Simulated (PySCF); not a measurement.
## Two-component Hartree-Fock for Bk⁵⁴⁺ (berkelium, charge +54)

Start: [Kr] 4d7; 4d3/2 filled at m_j = -3/2, -1/2, +1/2, +3/2; 4d5/2 filled at m_j = +1/2, +3/2, +5/2. Calculated with PySCF 2.14 in an even-tempered Gaussian basis (16 s from 8.6 bohr⁻², ratio 2.8; 14 p from 11 bohr⁻², ratio 2.8; 9 d from 11 bohr⁻², ratio 2.8; 3 f from 46 bohr⁻², ratio 3): generalised Hartree-Fock with the X2C-1e Hamiltonian and a Gaussian nucleus; one run each with spin-orbit coupling (SO) switched off, then screened by Boettger's factors.

```json
{"spinor shell": "1s1/2", "electrons": "2", "ε, spin-free (eV)": "-135273.1", "ε, screened SO (eV)": "-135158.7", "weight of nominal j (screened SO)": "1.000", "rms radius, screened SO (bohr)": "0.0140"}
{"spinor shell": "2s1/2", "electrons": "2", "ε, spin-free (eV)": "-28299.4", "ε, screened SO (eV)": "-28261.2", "weight of nominal j (screened SO)": "1.000", "rms radius, screened SO (bohr)": "0.0570"}
{"spinor shell": "2p1/2", "electrons": "2", "ε, spin-free (eV)": "-23656.1", "ε, screened SO (eV)": "-27381.2", "weight of nominal j (screened SO)": "1.000", "rms radius, screened SO (bohr)": "0.0475"}
{"spinor shell": "2p3/2", "electrons": "4", "ε, spin-free (eV)": "-23656.1", "ε, screened SO (eV)": "-22383.3", "weight of nominal j (screened SO)": "1.000", "rms radius, screened SO (bohr)": "0.0577"}
{"spinor shell": "3s1/2", "electrons": "2", "ε, spin-free (eV)": "-9398.5", "ε, screened SO (eV)": "-9384.7", "weight of nominal j (screened SO)": "1.000", "rms radius, screened SO (bohr)": "0.145"}
{"spinor shell": "3p1/2", "electrons": "2", "ε, spin-free (eV)": "-8098.0", "ε, screened SO (eV)": "-8989.4", "weight of nominal j (screened SO)": "1.000", "rms radius, screened SO (bohr)": "0.137"}
{"spinor shell": "3p3/2", "electrons": "4", "ε, spin-free (eV)": "-8098.0", "ε, screened SO (eV)": "-7779.9", "weight of nominal j (screened SO)": "1.000", "rms radius, screened SO (bohr)": "0.156"}
{"spinor shell": "3d3/2", "electrons": "4", "ε, spin-free (eV)": "-7046.2", "ε, screened SO (eV)": "-7186.4", "weight of nominal j (screened SO)": "1.000", "rms radius, screened SO (bohr)": "0.135"}
{"spinor shell": "3d5/2", "electrons": "6", "ε, spin-free (eV)": "-7046.2", "ε, screened SO (eV)": "-6942.5", "weight of nominal j (screened SO)": "1.000", "rms radius, screened SO (bohr)": "0.140"}
{"spinor shell": "4s1/2", "electrons": "2", "ε, spin-free (eV)": "-4226.4", "ε, screened SO (eV)": "-4221.2", "weight of nominal j (screened SO)": "1.000", "rms radius, screened SO (bohr)": "0.300"}
{"spinor shell": "4p1/2", "electrons": "2", "ε, spin-free (eV)": "-3752.9", "ε, screened SO (eV)": "-4052.0", "weight of nominal j (screened SO)": "1.000", "rms radius, screened SO (bohr)": "0.296"}
{"spinor shell": "4p3/2", "electrons": "4", "ε, spin-free (eV)": "-3752.9", "ε, screened SO (eV)": "-3643.6", "weight of nominal j (screened SO)": "1.000", "rms radius, screened SO (bohr)": "0.331"}
{"spinor shell": "4d3/2", "electrons": "4", "ε, spin-free (eV)": "-3350.3", "ε, screened SO (eV)": "-3392.7", "weight of nominal j (screened SO)": "0.998", "rms radius, screened SO (bohr)": "0.312"}
{"spinor shell": "4d5/2", "electrons": "3", "ε, spin-free (eV)": "-3350.3", "ε, screened SO (eV)": "-3316.3", "weight of nominal j (screened SO)": "0.999", "rms radius, screened SO (bohr)": "0.321"}
```

```json
{"quantity": "E (hartree)", "spin-free": "-29879.24167", "screened SO": "-30006.00881"}
{"quantity": "M_J", "spin-free": "9/2", "screened SO": "9/2"}
{"quantity": "⟨J²⟩", "spin-free": "24.750", "screened SO": "24.751"}
{"quantity": "⟨L²⟩", "spin-free": "12.000", "screened SO": "16.719"}
{"quantity": "⟨S²⟩", "spin-free": "3.750", "screened SO": "2.647"}
```

Each row is a mean over spinors that exchange with the open shell spreads, by up to 30.102 eV (4p3/2).

Breit and QED terms are absent; they matter most for the inner s and p1/2 levels.

Densities and radii are taken from the X2C orbitals without a picture-change correction, which distorts them close to the nucleus.

Without spin-orbit coupling the j labels of p, d and f shells carry no meaning; the spin-free column gives the mean over the occupied spinors of each nl shell.

Time and hardware: of two timed runs behind this, the shorter needed 9.8 s of wall time and the longer 22 s, on one thread of Arm Neoverse V1. The hosts were shared with other jobs, which can slow a run. Work shared with other runs, such as the integrals, isn't counted.
